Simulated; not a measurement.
Reactions of `F[SiH](F)Cl`.

Gas-phase electronic energies from the program, PBE0-D4/def2-TZVP geometries. CCSD(T)/CBS adds triple-zeta CCSD(T) − MP2 to the extrapolated MP2 energy (def2 sets, frozen cores). This one scheme is used for every species, atoms too. Open shells (•) are unrestricted, without spin–orbit coupling. Spin–orbit coupling would lower the free atoms: a little for F. Bonds to Ge, Zn are less sure, by a few kJ/mol each and by 10 to 20 or more in all where they break to atoms, as the def2 sets lack core-valence functions. Scalar relativity is left out up to krypton. Each species was taken in one conformer, which may not be the lowest.

```json
{"reaction": "`F[SiH](F)Cl` + `F[C](F)F`• → `F[Si](F)Cl`• + trifluoromethane", "CCSD/CBS(def2) (kJ/mol)": "-44", "CCSD(T)/CBS(def2) (kJ/mol)": "-46"}
{"reaction": "`F[SiH](F)Cl` + `CC(C)[O][Zn][Cl]` → `CC(C)O[SiH](F)Cl` + `[F][Zn][Cl]`", "CCSD/CBS(def2) (kJ/mol)": "-6", "CCSD(T)/CBS(def2) (kJ/mol)": "-3"}
{"reaction": "`F[SiH](F)Cl` + `N[SiH](O)O` → `O[SiH](O)N[SiH](F)F` + HCl", "CCSD/CBS(def2) (kJ/mol)": "17", "CCSD(T)/CBS(def2) (kJ/mol)": "18"}
{"reaction": "`F[SiH](F)Cl` + H₂O → `O[SiH](F)F` + HCl", "CCSD/CBS(def2) (kJ/mol)": "-19", "CCSD(T)/CBS(def2) (kJ/mol)": "-17"}
{"reaction": "`F[SiH](F)Cl` + silanol → `F[SiH](F)O[SiH3]` + HCl", "CCSD/CBS(def2) (kJ/mol)": "-42", "CCSD(T)/CBS(def2) (kJ/mol)": "-39"}
{"reaction": "`F[SiH](F)Cl` + H• → `F[Si](F)Cl`• + H₂", "CCSD/CBS(def2) (kJ/mol)": "-27", "CCSD(T)/CBS(def2) (kJ/mol)": "-27"}
{"reaction": "`F[SiH](F)Cl` + F• → `F[Si](F)Cl`• + H–F", "CCSD/CBS(def2) (kJ/mol)": "-155", "CCSD(T)/CBS(def2) (kJ/mol)": "-163"}
{"reaction": "`F[SiH](F)Cl` + `[SH][GeH3]` → `F[SiH](F)[S][GeH3]` + HCl", "CCSD/CBS(def2) (kJ/mol)": "33", "CCSD(T)/CBS(def2) (kJ/mol)": "31"}
{"reaction": "`F[SiH](F)Cl` + GeH₄ → `F[SiH](Cl)[GeH3]` + H–F", "CCSD/CBS(def2) (kJ/mol)": "145", "CCSD(T)/CBS(def2) (kJ/mol)": "142"}
{"reaction": "`F[SiH](F)Cl` + `C=C[SiH2]S` → `C=C[SiH2]S[SiH](F)F` + HCl", "CCSD/CBS(def2) (kJ/mol)": "35", "CCSD(T)/CBS(def2) (kJ/mol)": "32"}
```

Largest T1 diagnostic: 0.016, for `[F][Zn][Cl]`.

Wall times of runs on species here (2 to 15 atoms): PBE0-D4/def2-TZVP relaxation (22 runs), 0.15 s to 2.4 min each on 2 to 4 threads, plus one NVIDIA H100 GPU for 4 of the runs; PBE0-D4/def2-TZVP vibrational analysis (18 runs), 0.15 s to 5.4 min each on 2 to 4 threads, plus one NVIDIA H100 GPU for one of the runs. They ran on various AMD EPYC, Arm Neoverse and Intel Xeon processors (where recorded). Some hosts and some GPUs were shared, and the program was a development build.
